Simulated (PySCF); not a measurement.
A mixed set of molecules.

All values: B3LYP/def2-SVPD (PySCF) at GFN2-xTB geometries, gas phase, one conformer each. Core orbitals are frozen in the response; Δα² is half the sum of the squared differences of the principal polarisabilities.

Problem. Rank by HOMO energy, highest first.
A. `CCCCP=C=O`
B. `C1(F)[C@](F)(C#N)C=1`
C. `FN(F)F`
D. `N#CC1C(F)=C1F`
E. `CC(C)C(=O)C=C`
F. `C1C[C@H]2CC[C@@H]1O2`

Solution. A (-6.29 eV), E (-7.03 eV), F (-7.26 eV), D (-8.35 eV), B (-9.12 eV), C (-9.98 eV).

Problem. Rank by HOMO–LUMO gap, highest first.
A. `C=CC(=O)C(C)C`
B. `CCCCP=C=O`
C. `N#C[C@]1(F)C=C1F`
D. `C=NC[C@@H](F)[SiH2]F`
E. `N#CC1C(F)=C1F`
F. `C/C=C/C=C\CO`

Solution. C (7.76 eV), E (7.58 eV), D (6.50 eV), F (5.22 eV), A (5.08 eV), B (4.27 eV).

All values together:

```json
{"SMILES": "C=NC[C@@H](F)[SiH2]F", "formula": "C3H7F2NSi", "μ (D)": "1.44", "HOMO (eV)": "-7.31", "LUMO (eV)": "-0.81", "α (Å³)": "10.69", "Δα (Å³)": "4.73", "electrons": "64", "α per electron (Å³)": "0.167"}
{"SMILES": "N#CC1C(F)=C1F", "formula": "C4HF2N", "μ (D)": "3.33", "HOMO (eV)": "-8.35", "LUMO (eV)": "-0.78", "α (Å³)": "7.26", "Δα (Å³)": "2.79", "electrons": "50", "α per electron (Å³)": "0.145"}
{"SMILES": "FN(F)F", "formula": "NF3", "μ (D)": "0.11", "HOMO (eV)": "-9.98", "LUMO (eV)": "0.05", "α (Å³)": "2.69", "Δα (Å³)": "0.87", "electrons": "34", "α per electron (Å³)": "0.079"}
{"SMILES": "C1C[C@H]2CC[C@@H]1O2", "formula": "C6H10O", "μ (D)": "1.65", "HOMO (eV)": "-7.26", "LUMO (eV)": "0.37", "α (Å³)": "10.11", "Δα (Å³)": "1.20", "electrons": "54", "α per electron (Å³)": "0.187"}
{"SMILES": "CCCCP=C=O", "formula": "C5H9OP", "μ (D)": "2.35", "HOMO (eV)": "-6.29", "LUMO (eV)": "-2.02", "α (Å³)": "13.33", "Δα (Å³)": "4.51", "electrons": "62", "α per electron (Å³)": "0.215"}
{"SMILES": "C/C=C/C=C\\CO", "formula": "C6H10O", "μ (D)": "2.11", "HOMO (eV)": "-6.23", "LUMO (eV)": "-1.01", "α (Å³)": "13.04", "Δα (Å³)": "10.77", "electrons": "54", "α per electron (Å³)": "0.241"}
{"SMILES": "C=CC(=O)C(C)C", "formula": "C6H10O", "μ (D)": "2.77", "HOMO (eV)": "-7.03", "LUMO (eV)": "-1.95", "α (Å³)": "11.39", "Δα (Å³)": "4.83", "electrons": "54", "α per electron (Å³)": "0.211"}
{"SMILES": "N#C[C@]1(F)C=C1F", "formula": "C4HF2N", "μ (D)": "3.78", "HOMO (eV)": "-9.12", "LUMO (eV)": "-1.36", "α (Å³)": "7.25", "Δα (Å³)": "2.68", "electrons": "50", "α per electron (Å³)": "0.145"}
```

Conformers: `[CH2:1]=[N:2][CH2:3][C@@H:4]([F:5])[SiH2:6][F:7]` with C1–N2–C3–C4 -115°, N2–C3–C4–F5 71°, C3–C4–Si6–F7 60°; `[CH3:1][CH2:2][CH2:3][CH2:4][P:5]=[C:6]=[O:7]` with C1–C2–C3–C4 68°, C2–C3–C4–P5 172°, C3–C4–P5–C6 72°; `[CH3:1]/[CH:2]=[CH:3]/[CH:4]=[CH:5]\[CH2:6][OH:7]` with C2–C3–C4–C5 -179°, C4–C5–C6–O7 174°, C5–C6–O7–H -56°; `[CH2:1]=[CH:2][C:3](=[O:4])[CH:5]([CH3:6])[CH3:7]` with C1–C2–C3–O4 -3°, C2–C3–C5–C6 78°.

Problem. How closely does the mean polarisability follow the number of electrons in this set?

Solution. The correlation coefficient is 0.86; α per electron runs from 0.079 to 0.241 Å³.

Timing: 8 timed runs behind this (TDDFT B3LYP/def2-SVPD; inputs of 4 to 17 atoms) took 10 to 84 s of wall time each (median 31 s), on one thread of various Arm Neoverse and Intel Xeon processors (where recorded). Some hosts were shared with other jobs, which can slow a run.
